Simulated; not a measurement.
Correlation energies from several functionals, in hartree. Species: Cr+ [Ar] 3d5; Xe [Xe]; Rb [Kr] 5s1; Tc [Kr] 4d5 5s2; Mc [Rn] 5f14 6d10 7s2 7p3. All-electron calculation, non-relativistic Kohn-Sham, exchange-only PBE, spin-polarised, spherical densities, point nucleus. Program: a radial shooting solver on a logarithmic mesh with Libxc functionals. Every spin shell is full or empty, so the densities are truly spherical. Functionals are evaluated on that one density, not self-consistently.

| functional | Cr+ | Xe | Rb | Tc | Mc |
|---|---|---|---|---|---|
| PW92 | -1.9184 | -5.1759 | -3.3429 | -3.9336 | -12.514 |
| VWN5 | -1.9282 | -5.1978 | -3.3580 | -3.9516 | -12.562 |
| Wigner | -1.1091 | -2.8805 | -1.9268 | -2.1778 | -6.1763 |
| Chachiyo | -1.8816 | -5.1086 | -3.2953 | -3.8745 | -12.392 |
| PBE | -0.97464 | -2.9136 | -1.7967 | -2.1425 | -7.6146 |
| PBEsol | -1.1237 | -3.2926 | -2.0530 | -2.4407 | -8.4569 |
| LYP | -1.0053 | -2.7444 | -1.7818 | -2.0760 | -6.3883 |
| P86 | -1.1031 | -3.3055 | -2.0476 | -2.4413 | -8.5126 |
| PW91 | -1.0641 | -3.1443 | -1.9488 | -2.3218 | -8.1330 |
| OP (B88) | -0.96710 | -2.6643 | -1.7190 | -2.0002 | -6.3034 |
| revTPSS | -0.99481 | -2.9513 | -1.8259 | -2.1751 | -7.6595 |
| r2SCAN | -0.98465 | -2.9232 | -1.8120 | -2.1747 | -7.6682 |
| B95 | -1.1480 | -3.5513 | -2.1613 | -2.5921 | -9.5368 |
| Tao-Mo | -0.91687 | -2.8153 | -1.7172 | -2.0600 | -7.4813 |

Time and hardware: 5 timed runs behind this needed 0.23 to 0.54 s of wall time each (median 0.31 s), on one thread (processor not recorded).
